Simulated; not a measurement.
Reaction (formal exchange of groups at a C–C bond): `C[C@@H]1[O][Ge@@H]1[OH]` + `N[SiH3]` → `C[SiH2]N` + `[OH][GeH]1[CH2][O]1`

Isolated molecules relaxed with PBE0-D4/def2-TZVP; ΔE leaves out vibrations. CCSD(T)/CBS is the MP2 limit (def2-TZVPP, def2-QZVPP) plus CCSD(T) − MP2 in def2-TZVPP, frozen cores. This one scheme is used for every species. Functionals use def2-TZVPP. B3LYP here is the variant with VWN-RPA as its local correlation; programs differ in this. For Ge outer-core shells are correlated without core-valence functions, which leaves a few kJ/mol of doubt a bond. Scalar relativity is left out up to krypton. One conformer a species, not always the lowest.

| level | ΔE (kcal/mol) | difference from CCSD(T)/CBS |
| --- | --- | --- |
| PBE-D4 | -5.2 | -0.1 |
| r2SCAN-D4 | -5.6 | -0.5 |
| B3LYP-D4 | -5.2 | -0.1 |
| ωB97X-V | -5.1 | 0.0 |
| ωB97M-V | -5.8 | -0.7 |
| B2PLYP | -5.3 | -0.2 |
| PBE | -5.5 | -0.4 |
| r2SCAN | -5.7 | -0.6 |
| HF/def2-TZVPP | -5.0 | 0.1 |
| SCS-MP2/def2-TZVPP | -4.6 | 0.5 |
| CCSD(T)/def2-TZVPP | -4.8 | 0.3 |
| HF/def2-QZVPP | -5.1 | 0.0 |
| MP2/def2-QZVPP | -5.1 | 0.0 |
| SCS-MP2/def2-QZVPP | -4.8 | 0.3 |
| HF/CBS(def2) | -5.2 | -0.1 |
| CCSD/CBS(def2) | -5.3 | -0.2 |
| CCSD(T)/CBS | -5.1 | 0 |

Largest T1 diagnostic among the species: 0.014.

CCSD(T)/CBS has its own doubt, a few kJ/mol and more with outer-core shells, so smaller differences from it don't rank the levels.

Wall times of runs on species here (7 to 11 atoms): PBE-D4/def2-TZVPP single point (4 runs), 0.65 to 3 s each; wB97X-V/def2-TZVPP single point (4 runs), 1.8 to 9.5 s each; MP2/def2-QZVPP single point (3 runs), 18 to 26 s each; PBE0-D4/def2-TZVP vibrational analysis (3 runs), 15 s to 2.4 min each. They ran on 2 to 4 threads of Arm Neoverse V2 (where recorded). Some hosts were shared, so the times are rough. The program was a development build.
